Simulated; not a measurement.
The numbers below are computed, except where a source is named.
All-electron atom: Ag2+ in [Kr] 4d9.

Code: a radial shooting solver on a logarithmic mesh with Libxc functionals. Model: scalar-relativistic Kohn-Sham, BLYP, spin-unpolarised, spherical densities, point nucleus.

Energy parts (hartree):
part                        energy
total                  -5315.51866
kinetic                 5522.61569
electron-nucleus      -12811.08457
Hartree                 2121.94557
exchange-correlation    -148.99535

Orbitals (lengths in bohr, moments of r in powers of bohr):
1s: occ. 2; eigenvalue (hartree) -931.8723; <1/r> 49.44; <r^4> 4.450e-06
2s: occ. 2; eigenvalue (hartree) -137.9196; <1/r> 11.23; <r^4> 0.0007913
2p: occ. 6; eigenvalue (hartree) -123.8077; <1/r> 10.85; <r^4> 0.0005673
3s: occ. 2; eigenvalue (hartree) -25.95666; <1/r> 3.943; <r^4> 0.03704
3p: occ. 6; eigenvalue (hartree) -21.32289; <1/r> 3.757; <r^4> 0.03964
3d: occ. 10; eigenvalue (hartree) -14.01234; <1/r> 3.530; <r^4> 0.03804
4s: occ. 2; eigenvalue (hartree) -4.31828; <1/r> 1.518; <r^4> 1.319
4p: occ. 6; eigenvalue (hartree) -2.97153; <1/r> 1.365; <r^4> 2.024
4d: occ. 9; eigenvalue (hartree) -1.05831; <1/r> 1.022; <r^4> 8.251

The highest occupied level is 4d at -28.798 eV. For comparison, the ionisation energy in NIST's Atomic Spectra Database is 34.8 eV (semi-empirical). In exact Kohn-Sham theory the highest level is minus the ionisation energy, but local and semilocal functionals leave it too shallow, through self-interaction and a potential that decays too fast; potentials with the right tail come closer.

Beside tabulated values, note that spin-unpolarised runs miss the spin-polarisation part of the exchange energy of open shells.

Time and hardware: the run behind this needed 0.1 s of wall time on one thread (processor not recorded).
